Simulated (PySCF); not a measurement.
C2H6Se2. Atoms are numbered in the order given.

```xyz
10

C      1.8684    -0.7620     1.0915
Se     1.1002     0.3741    -0.3111
Se    -1.1002    -0.3741    -0.3111
C     -1.8684     0.7620     1.0915
H      2.9395    -0.5119     1.1363
H      1.7459    -1.8205     0.8283
H      1.4021    -0.5478     2.0622
H     -2.9395     0.5119     1.1363
H     -1.7459     1.8205     0.8283
H     -1.4021     0.5478     2.0622
```

The structure is a stationary point at r2SCAN-D4/def2-SVP. The values are those of a single conformer.

The numbers are results of r2SCAN/def2-TZVP (PySCF), not measurements.

ESP charges are fitted to the potential on shells at 1.4 to 2.0 van der Waals radii. Atomic charges (e):

```
atom  meta-Löwdin    IAO  ESP fit  Mulliken  Löwdin
----  -----------  -----  -------  --------  ------
C1            [?]  -0.54    -0.51     -0.35   -0.52
Se2           [?]   0.06    -0.05     -0.05    0.18
Se3           [?]   0.06    -0.05     -0.05    0.18
C4            [?]  -0.54    -0.51     -0.35   -0.52
H5            [?]   0.16     0.22      0.13    0.12
H6            [?]   0.16     0.17      0.14    0.11
H7            [?]   0.16     0.18      0.13    0.11
H8            [?]   0.16     0.22      0.13    0.12
H9            [?]   0.16     0.17      0.14    0.11
H10           [?]   0.16     0.18      0.13    0.11
```

### Question
What belongs in the gaps? (The exact figures need the calculation; the answer reports its results.)

### Answer

- C1, meta-Löwdin: -0.43
- Se2, meta-Löwdin: 0.04
- Se3, meta-Löwdin: 0.04
- C4, meta-Löwdin: -0.43
- H5, meta-Löwdin: 0.14
- H6, meta-Löwdin: 0.13
- H7, meta-Löwdin: 0.13
- H8, meta-Löwdin: 0.14
- H9, meta-Löwdin: 0.13
- H10, meta-Löwdin: 0.13

### Question
Give the Mayer and Wiberg (Löwdin basis) orders of the bonds. (The exact figures need the calculation; the answer reports its results.)

### Answer

```
bond     Mayer  Wiberg
-------  -----  ------
C1–Se2    0.98    1.47
Se2–Se3   1.18    1.64
Se3–C4    0.98    1.47
C1–H5     0.95    0.93
C1–H6     0.96    0.94
C1–H7     0.96    0.94
C4–H8     0.95    0.93
C4–H9     0.96    0.94
C4–H10    0.96    0.94
```
